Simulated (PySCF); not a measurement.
Exercise with solution: dipole moment from atomic charges

B(H)3(AsH3) (AsBH6), SMILES B.[AsH3] (of its parts, which are bonded in the computed structure), neutral, multiplicity 1. Atoms are numbered in the order given.

```xyz
8

B      0.0000     0.0000     1.7077
H      0.0000     1.1778     1.9719
H     -1.0200    -0.5889     1.9719
H      1.0200    -0.5889     1.9719
As     0.0000     0.0000    -0.3410
H     -1.1437     0.6603    -1.0668
H      0.0000    -1.3206    -1.0668
H      1.1437     0.6603    -1.0668
```

Coordinates come from a PBE0-D3(BJ)/def2-TZVP optimisation.

Charges (e) from PBE0/def2-TZVPD in PySCF:

```tsv
atom	IAO	ESP fit
B1	-0.610	-0.101
H2	0.016	-0.088
H3	0.016	-0.087
H4	0.016	-0.087
As5	0.610	0.346
H6	-0.016	0.006
H7	-0.016	0.004
H8	-0.016	0.006
```

The dipole moment of the full density is 3.86 D.

### Question
What dipole moment does each set of point charges give, and which comes closer to that of the density?

### Answer

μ = Σ q r, and 1 e Å = 4.8032 D.
IAO: Σ q r = (0.000, 0.000, -1.104) e Å, |μ| = 5.30 D.
ESP fit: Σ q r = (0.000, 0.001, -0.824) e Å, |μ| = 3.96 D.
ESP fit comes closer in size. Point charges leave out the atoms' own dipoles (lone pairs, polarised bonds); fits to the potential absorb them, partitions of the density don't.
